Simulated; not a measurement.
# Match the barriers

Saddle point of C4H9AlCl2O, closed shell (CH₃AlCl₂ ([CH3][Al]([Cl])[Cl]) + C₃H₆O (CC(C)=O) → C₄H₉AlCl₂O ([CH3][C]([CH3])([CH3])[O][Al]([Cl])[Cl]); bonds formed: C2–C6; dative contacts that become bonds: Al1–O5; bonds broken: Al1–C2), PBE0-D4/def2-TZVP structure:

Al1  (-1.760, 0.463, -0.521)
C2  (-0.703, -1.287, -0.236)
Cl3  (-2.060, 0.782, -2.585)
Cl4  (-3.461, 0.351, 0.709)
O5  (-0.488, 1.526, 0.139)
C6  (0.403, 0.576, 0.214)
C7  (1.432, 0.544, -0.873)
C8  (0.826, 0.150, 1.581)
H9  (-0.951, -1.696, 0.744)
H10  (0.253, -1.676, -0.574)
H11  (-1.427, -1.695, -0.967)
H12  (0.966, 0.620, -1.856)
H13  (2.049, 1.438, -0.729)
H14  (2.074, -0.335, -0.820)
H15  (1.361, -0.798, 1.575)
H16  (-0.025, 0.110, 2.258)
H17  (1.511, 0.927, 1.941)
(Å)

Basis: def2-TZVPP, with def2-QZVPP for the basis limit; cores frozen in the correlated methods. B3LYP uses VWN-RPA correlation. Extrapolation: Hartree–Fock as exp(−7.88 √X), correlation as X^−2.97. Four methods, as single points on the PBE0-D4 structures, gave these electronic barriers from the start structure: 0.888, 1.003, 1.078, 1.463 eV.

Question: The methods were, in alphabetical order, B3LYP-D4, CCSD(T), HF, PBE-D4. Which gave which? (Judge from chemistry; the calculation decides.)

Answer: The calculation gives: PBE-D4 0.888; CCSD(T) 1.003; B3LYP-D4 1.078; HF 1.463 eV. For comparison, CCSD(T) at an estimated basis limit (MP2 extrapolated from triple and quadruple zeta, plus CCSD(T) − MP2 in triple zeta) gives 1.013 eV.

The T1 diagnostic stays at or below 0.013.

Labels in which every atom is bracketed show which atoms are joined, not bond orders.

For scale, one of the runs: CCSD(T)/def2-TZVPP, 407 basis functions, launched by `dft run in.yaml --threads 4 --pin off --events-out ev --progress --plain --max-ram 63488MiB --backend cuda --devices 0, --max-vram 37GiB`. Hardware: 4 CPU threads of an AMD EPYC 7R13 and a share of one NVIDIA H100, shared host. Wall time 33 s; peak host memory 0.96 GiB.
